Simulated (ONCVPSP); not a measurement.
## Logarithmic derivatives: Th, ONCV

- Element: thorium (Th)
- Generator: ONCVPSP 4.0.1
- Type: optimised norm-conserving Vanderbilt (ONCV)
- Functional: PBE
- Relativity: scalar-relativistic
- Frozen core: [Xe] 4f14
- Valence charge: 22
- Reference configuration: 5d10 6s2 6p6 6d2 7s1.75 (charge +0.25)
- Partial waves: 6s+7s: rc 2.40 bohr, ncon 5, nbas 8, qcut 4 1/bohr, 3 projectors, debl 1.9 Ha; 6p: rc 2.05 bohr, ncon 5, nbas 9, qcut 4.7 1/bohr, 3 projectors, debl 2 Ha; 5d+6d: rc 1.20 bohr, ncon 4, nbas 9, qcut 10.6 1/bohr, 2 projectors; f scattering state at 0.02 Ha: rc 2.05 bohr, ncon 3, nbas 8, qcut 5.9 1/bohr, 2 projectors, debl 2.7 Ha
- Local potential: polynomial inside 1.00 bohr (lpopt 3, dvloc0 -1 Ha)
- Core correction: Teter function, fcfact 2.75, rcfact 1.5

In the f channel the program set the typed energies aside and used -0.191, 2.509 Ha.

The phase is arctan(r·R′/R) of the radial function R(r), unwrapped; energies in Ha, scanned from -5 to 5 Ha. A pole is an energy at which the radial function vanishes at the test radius. The pseudo phase is shifted by a multiple of π to meet the all-electron one at the reference energy, and phase errors are pseudo minus all-electron; the curves can meet again beyond the range given. Levels narrower than the energy grid can be missing from the lists of poles.

Problem. For each channel, where are the poles, and over which energies does the pseudopotential scatter like the atom?

Solution.

| channel | radius (bohr) | reference energy (Ha) | poles, all-electron | poles, pseudo | unbroken range about the reference energy with phases within 0.05 rad | phase error 1 Ha above the reference energy (rad) |
| --- | --- | --- | --- | --- | --- | --- |
| s | 2.44 | -0.21 | -1.51, 3.23 | -1.51, 3.23 | the whole range | +0.000 |
| p | 2.08 | -0.91 | 0.41 | 0.41 | the whole range | -0.000 |
| d | 1.22 | -0.16 | -1.31 | -1.31 | the whole range | -0.000 |
| f | 2.08 | -0.19 | 0.26 | 0.27 | the whole range | +0.014 |

Note: ghosts flagged at negative energy: s at -138.7 eV, f at -440.7 eV; GHOST(+) flagged for p at 27.2 eV. A true bound ghost makes a file unfit for plane-wave use.

Phases in the p channel:

```tsv
E (Ha)	all-electron	pseudo
-4.96	1.351	1.351
-4.48	1.330	1.329
-4.00	1.301	1.301
-3.52	1.261	1.261
-3.04	1.199	1.198
-2.56	1.089	1.089
-2.08	0.843	0.843
-1.60	0.103	0.103
-1.12	-0.932	-0.932
-0.64	-1.314	-1.314
-0.16	-1.469	-1.469
0.32	-1.558	-1.558
0.80	-1.624	-1.624
1.28	-1.686	-1.686
1.76	-1.758	-1.758
2.24	-1.862	-1.862
2.72	-2.066	-2.066
3.20	-2.649	-2.649
3.68	-3.788	-3.787
4.16	-4.273	-4.272
4.64	-4.447	-4.447
```

Timing: the ONCVPSP run behind this needed 8 s of wall time on one thread (processor not recorded).
